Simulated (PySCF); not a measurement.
Species: C3H8GaNO.
SMILES: `[NH3+][Ga@@H-]1[CH]=C[C@@H]1O`

Torsions of this conformer, `[NH3+:1][Ga@@H-:2]1[CH:3]=[CH:4][C@@H:5]1[OH:6]`: H–O6–C5–C4 63°.

The closed-shell ground state was solved at several levels (PySCF, density fitting, gas phase). Isolated species at its GFN2-xTB geometry (one conformer only). Relativistic effects, spin–orbit coupling among them, are left out although an element past zinc is present.

```csv
level,basis functions,total energy (Eh),HOMO (eV),LUMO (eV),gap (eV),dipole (D)
PBE0/pcSseg-1,166,-2173.1467,-6.61,0.26,6.87,3.67
wB97X-D/def2-SVPD,205,-2173.4855,-8.46,1.52,9.98,3.49
```

Task: What might B3LYP/pcJ-1 (pcSseg-1 on Ga) (256 basis functions) give for the same quantities?

Result: Total energy -2173.7906 Eh, HOMO -6.37 eV, LUMO 0.04 eV, gap 6.41 eV, dipole 3.64 D.

Task: Over all these levels, which gives the widest orbital gap and which the narrowest?

Result: wB97X-D/def2-SVPD (range-separated hybrid) has the widest, 9.98 eV, and B3LYP/pcJ-1 (pcSseg-1 on Ga) (global hybrid, 20 % exact exchange) the narrowest, 6.41 eV. Functional and basis both differ between the two, so the spread mixes both effects.

Task: How far do the dipole and the HOMO energy spread over the levels?

Result: The dipole runs from 3.49 to 3.67 D (mean 3.60 D) and the HOMO from -8.46 to -6.37 eV.

Note: wB97X-D ran without an empirical dispersion term, which enters the total energy and its gradient alone.

Run times: 3 timed runs behind this (inputs of 14 atoms) took 52 s to 1.9 min of wall time each, on one thread of Arm Neoverse N1. Among them: PBE0/pcSseg-1 NMR shielding, 52 s; TDDFT wB97X-D/def2-SVPD, 87 s. The times give a sense of scale, and aren't a controlled comparison. The hosts were shared, so the times are rough.
